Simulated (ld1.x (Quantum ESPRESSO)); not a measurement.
**cadmium (Cd): excitation energies, all-electron against TM**

ld1.x (Quantum ESPRESSO) 7.5 input, shortened:

```
&input
   title='Cd', zed=48., rel=1, dft='PBE', iswitch=3,
   config='[Kr] 4d10 5s1.5 5p0.5'
 /
 &inputp
   pseudotype=2, tm=.true., lloc=-2, rcloc=1.05,
   nlcc=.true., rcore=0.70
 /
3
4S  1  0   2.00   0.00  1.05  1.05  0.0
4P  2  1   6.00   0.00  1.00  1.00  0.0
4D  3  2  10.00   0.00  1.30  1.30  0.0
 &test
   configts(1)='4s2 4p6 4d10 5s1.5 5p0.5'
 /
```

Occupied shells without a wave of their own: 5p, 5s. They enter only through the test configuration that unscreens the potential, and ld1.x also counts them in the model core charge.

Energies are relative to the spin-unpolarised reference configuration 4s2 4p6 4d10 5s1.5 5p0.5; without spin polarisation the order of configurations can differ from experiment. The frozen-core shift is the all-electron ΔE with the core orbitals held at their reference shape minus the fully relaxed ΔE.

ld1.x takes every shell without a wave as core, so the model core holds the 5p, 5s electrons as well and exchange and correlation see them twice. This cancels in the reference configuration, but the file is broken for other ones, and its errors say nothing about a proper core correction.

| valence configuration | charge | ΔE all-electron (eV) | error AE − PS (meV) | frozen-core shift (meV) |
| --- | --- | --- | --- | --- |
| 4s2 4p6 4d10 5s2 5p0 | 0 | -2.284 | +33 | -0.4 |
| 4s2 4p6 4d10 5s1 5p0 | +1 | 6.988 | -171 | +1.4 |
| 4s2 4p6 4d10 5s0 5p0 | +2 | 24.114 | -628 | +4.2 |
| 4s2 4p6 4d10 5s0 5p2 | 0 | 7.386 | -178 | +1.1 |
| 4s2 4p6 4d10 5s1.5 5p0 | +0.5 | 1.426 | -38 | +0.3 |
| 4s2 4p6 4d8 5s0 5p0 | +4 | 116.186 | -1245 | +4.9 |
| 4s2 4p6 4d9 5s2 5p1 | 0 | 10.362 | +49 | -4.7 |

A variational frozen-core shift is positive and of second order in the change. This column holds negative values, so the frozen-core run of ld1.x carries numerical noise or an error of first order here, and the column gives no more than the rough size of the effect.

Timing: the calculation behind this took 4 s of wall time on one thread (processor not recorded).
